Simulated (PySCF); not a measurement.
Members of one series of related molecules.

All values: PBE0/pcSseg-1 (PySCF) at GFN2-xTB geometries, gas phase, one conformer each.

Problem. Rank by dipole moment, lowest first.
A. `[CH2:1]=[CH:2][CH2:3][N:4]([SiH2:5][C:6]#[N:7])[C:8]([CH3:9])=[O:10]` with C1–C2–C3–N4 -117°, C2–C3–N4–Si5 83°, C3–N4–Si5–C6 -108°, C3–N4–C8–C9 -5°
B. `[CH3:1][C:2](=[O:3])[N:4]([SiH2:5][C:6]#[N:7])[CH:8]([CH3:9])[CH3:10]` with C1–C2–N4–Si5 180°, C2–N4–Si5–C6 69°, C2–N4–C8–C9 115°
C. `[CH3:1][C:2](=[O:3])[N:4]([CH3:5])[SiH2:6][C:7]#[N:8]` with C1–C2–N4–C5 1°, C2–N4–Si6–C7 67°
D. `[CH3:1][C:2](=[O:3])[NH:4][SiH2:5][C:6]#[N:7]` with C1–C2–N4–Si5 -179°, C2–N4–Si5–C6 65°
E. `[CH2:1]=[CH:2][N:3]([SiH2:4][C:5]#[N:6])[C:7]([CH3:8])=[O:9]` with C1–C2–N3–Si4 30°, C2–N3–Si4–C5 -112°, C2–N3–C7–C8 2°

Solution. E (5.84 D), D (6.12 D), A (6.29 D), C (6.53 D), B (6.70 D).

Problem. Rank by HOMO–LUMO gap, lowest first.
A. `C=CCN([SiH2]C#N)C(C)=O`
B. `CCN([SiH2]C#N)C(C)=O`
C. `C(N([SiH2]C#N)C=C)(C)=O`

Solution. C (6.53 eV), A (7.41 eV), B (7.55 eV).

All values together:

| SMILES | change | formula | μ (D) | HOMO (eV) | LUMO (eV) | lowest IAO charge (e) | highest IAO charge (e) | lowest Hirshfeld charge (e) | highest Hirshfeld charge (e) |
| --- | --- | --- | --- | --- | --- | --- | --- | --- | --- |
| CC(=O)N[SiH2]C#N | parent | C3H6N2OSi | 6.12 | -8.15 | -0.59 | -0.617 (N) | +0.899 (Si) | -0.249 (O) | +0.417 (Si) |
| CCCN([SiH2]C#N)C(C)=O | H on N replaced by nPr | C6H12N2OSi | 6.37 | -7.90 | -0.39 | -0.497 (O) | +0.890 (Si) | -0.242 (O) | +0.396 (Si) |
| C=CN([SiH2]C#N)C(C)=O | H on N replaced by vinyl | C5H8N2OSi | 5.84 | -7.39 | -0.87 | -0.480 (O) | +0.896 (Si) | -0.230 (O) | +0.404 (Si) |
| CC(=O)N([SiH2]C#N)C(C)C | H on N replaced by iPr | C6H12N2OSi | 6.70 | -7.96 | -0.33 | -0.500 (O) | +0.885 (Si) | -0.238 (O) | +0.390 (Si) |
| CC(=O)N(C)[SiH2]C#N | H on N replaced by CH3 | C4H8N2OSi | 6.53 | -8.04 | -0.45 | -0.493 (O) | +0.895 (Si) | -0.241 (O) | +0.397 (Si) |
| C=CCN([SiH2]C#N)C(C)=O | H on N replaced by allyl | C6H10N2OSi | 6.29 | -7.92 | -0.52 | -0.494 (O) | +0.893 (Si) | -0.240 (O) | +0.394 (Si) |
| CCN([SiH2]C#N)C(C)=O | H on N replaced by C2H5 | C5H10N2OSi | 6.40 | -7.97 | -0.42 | -0.496 (O) | +0.889 (Si) | -0.241 (O) | +0.396 (Si) |
| CC(=O)N([SiH2]C#N)C1CC1 | H on N replaced by cPr | C6H10N2OSi | 6.46 | -7.91 | -0.37 | -0.490 (O) | +0.887 (Si) | -0.240 (O) | +0.396 (Si) |

Conformers: `[CH3:1][C:2](=[O:3])[NH:4][SiH2:5][C:6]#[N:7]` with C1–C2–N4–Si5 -179°, C2–N4–Si5–C6 65°; `[CH3:1][CH2:2][CH2:3][N:4]([SiH2:5][C:6]#[N:7])[C:8]([CH3:9])=[O:10]` with C1–C2–C3–N4 180°, C2–C3–N4–Si5 -85°, C3–N4–Si5–C6 106°, C3–N4–C8–C9 5°; `[CH2:1]=[CH:2][N:3]([SiH2:4][C:5]#[N:6])[C:7]([CH3:8])=[O:9]` with C1–C2–N3–Si4 30°, C2–N3–Si4–C5 -112°, C2–N3–C7–C8 2°; `[CH3:1][C:2](=[O:3])[N:4]([SiH2:5][C:6]#[N:7])[CH:8]([CH3:9])[CH3:10]` with C1–C2–N4–Si5 180°, C2–N4–Si5–C6 69°, C2–N4–C8–C9 115°; `[CH3:1][C:2](=[O:3])[N:4]([CH3:5])[SiH2:6][C:7]#[N:8]` with C1–C2–N4–C5 1°, C2–N4–Si6–C7 67°; `[CH2:1]=[CH:2][CH2:3][N:4]([SiH2:5][C:6]#[N:7])[C:8]([CH3:9])=[O:10]` with C1–C2–C3–N4 -117°, C2–C3–N4–Si5 83°, C3–N4–Si5–C6 -108°, C3–N4–C8–C9 -5°; `[CH3:1][CH2:2][N:3]([SiH2:4][C:5]#[N:6])[C:7]([CH3:8])=[O:9]` with C1–C2–N3–Si4 83°, C2–N3–Si4–C5 -108°, C2–N3–C7–C8 -5°; `[CH3:1][C:2](=[O:3])[N:4]([SiH2:5][C:6]#[N:7])[CH:8]1[CH2:9][CH2:10]1` with C1–C2–N4–Si5 177°, C2–N4–Si5–C6 70°, C2–N4–C8–C9 -142°.

Problem. Give the shifts from the parent, `CC(=O)N[SiH2]C#N`.

Solution. 
```tsv
SMILES	change in μ (D)	change in HOMO (eV)	change in LUMO (eV)
CCCN([SiH2]C#N)C(C)=O	+0.25	+0.25	+0.20
C=CN([SiH2]C#N)C(C)=O	-0.28	+0.76	-0.28
CC(=O)N([SiH2]C#N)C(C)C	+0.58	+0.19	+0.26
CC(=O)N(C)[SiH2]C#N	+0.41	+0.11	+0.14
C=CCN([SiH2]C#N)C(C)=O	+0.17	+0.23	+0.07
CCN([SiH2]C#N)C(C)=O	+0.28	+0.18	+0.17
CC(=O)N([SiH2]C#N)C1CC1	+0.34	+0.24	+0.22
```

Time and hardware: 8 timed runs behind this (PBE0/pcSseg-1 NMR shielding; inputs of 13 to 22 atoms) took 35 s to 1.9 min of wall time each (median 94 s), on one thread of Arm Neoverse N1. The hosts were shared, so the times are rough.
